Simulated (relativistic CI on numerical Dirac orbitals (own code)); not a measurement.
**Slater and spin-orbit integrals, Fm XXXI**

Method of calculation: Dirac-Coulomb-Breit CI, KLI orbitals optimised for each configuration, model QED (radiative potential, 1s self-energy scaled to tabulated hydrogen-like ionisation energies), unscaled Slater integrals (own radial code, finite nucleus).

Slater integrals F^k, G^k are unscaled and averaged over j, outside the closed core [Kr] 4d10 4f14; ζ comes from projecting the Hamiltonian with its Breit term on Σ l·s of the shell.

- 5s2 5p6 5d2: F^2(5d,5d) = 162040, F^4(5d,5d) = 112320, ζ(5d) = 63393 cm⁻¹; <r>(5d) = 0.6422, <r^2>(5d) = 0.4634 (bohr units).
- 5s2 5p6 5d 5f: ζ(5d) = 63575, F^2(5d,5f) = 153250, F^4(5d,5f) = 105030, G^1(5d,5f) = 189590, G^3(5d,5f) = 122190, G^5(5d,5f) = 89595, ζ(5f) = 10667 cm⁻¹; <r>(5d) = 0.6421, <r^2>(5d) = 0.4634, <r>(5f) = 0.6896, <r^2>(5f) = 0.539 (bohr units).
- 5s2 5p5 5d3: ζ(5p) = 616760, F^2(5d,5d) = 162120, F^4(5d,5d) = 112370, F^2(5p,5d) = 167290, G^1(5p,5d) = 207080, G^3(5p,5d) = 132550, ζ(5d) = 63624 cm⁻¹; <r>(5p) = 0.5892, <r^2>(5p) = 0.3889, <r>(5d) = 0.6417, <r^2>(5d) = 0.4628 (bohr units).

Task: Give the Racah parameters of the d shell in 5s2 5p6 5d2.

Result: B = F²/49 − 5F⁴/441 = 2033 cm⁻¹ and C = 35F⁴/441 = 8914 cm⁻¹.

Averages of the first 10 configurations, taken without configuration mixing, which lowers the lowest level and can move excited configurations by several eV; other configurations of the list can lie among them:

| Configuration | Parity | States | Average energy above the lowest level (eV) |
| --- | --- | --- | --- |
| 5s2 5p6 5d2 | even | 45 | 27.4 |
| 5s2 5p6 5d 5f | odd | 140 | 199.6 |
| 5s2 5p5 5d3 | odd | 720 | 207.5 |
| 5s2 5p6 5d 6s | even | 20 | 223.2 |
| 5s2 5p6 5d 5g | even | 180 | 352.1 |
| 5s 5p6 5d3 | even | 240 | 375.5 |
| 5s2 5p5 5d2 5f | even | 3780 | 378.2 |
| 5s2 5p6 5d 6p | odd | 60 | 295.0 |
| 5s2 5p6 5f 6s | odd | 28 | 396.7 |
| 5s2 5p5 5d2 5g | odd | 4860 | 531.0 |

Time and hardware: the run behind this needed 2.8 s on one thread of Arm Neoverse N1. The host was shared, so the time is rough.
